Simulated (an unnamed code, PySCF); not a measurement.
Another site gives an ion 2.37 eV lower (`c1cc[nH+]cc1`) at the level frozen-core CCSD(T)/cc-pVTZ // PBE0-D4/def2-TZVP (unnamed code).

Delta-SCF ions had no search for a lower state. Excitations are Tamm–Dancoff values on a coarser integration grid. The basis has no diffuse functions, so Rydberg states are missing or too high.

## C5H6N, SMILES `[CH+]1C=CN=CC1` (not the most basic site) (charge 1, multiplicity 1)

Method: PBE-D3(BJ)/def2-TZVP // PBE0-D4/def2-TZVP (PySCF).

The HOMO is -11.66 eV and the HOMO–LUMO gap comes out as 1.78 eV. The LUMO is -9.88 eV, the S1 excitation (TDA) comes out as 1.82 eV and the S1 oscillator strength is 0.000. The brightest of the four lowest singlets (TDA) comes out as 4.94 eV and the T1 excitation (TDA) comes out as 1.69 eV. The S1–T1 gap (TDA) comes out as 0.13 eV, the vertical ionisation energy (Delta-SCF) is 15.19 eV and the vertical electron affinity (Delta-SCF) is 6.96 eV. The total energy is -248.3505 Ha and the cost is very roughly 4 core-minutes.

```xyz
12

C      1.1303     0.8327    -0.1042
C      1.4811    -0.5174     0.0647
N      0.6222    -1.5467     0.1872
C     -0.6457    -1.2640     0.1535
C     -1.1823     0.0858    -0.0035
C     -0.1930     1.1476    -0.1340
H      1.9049     1.5833    -0.1977
H      2.5325    -0.7935     0.1069
H     -1.3426    -2.0957     0.2462
H     -1.8861     0.0983    -0.8590
H     -1.8886     0.3016     0.8216
H     -0.5325     2.1718    -0.2517
```
Charge +1, spin multiplicity 1.
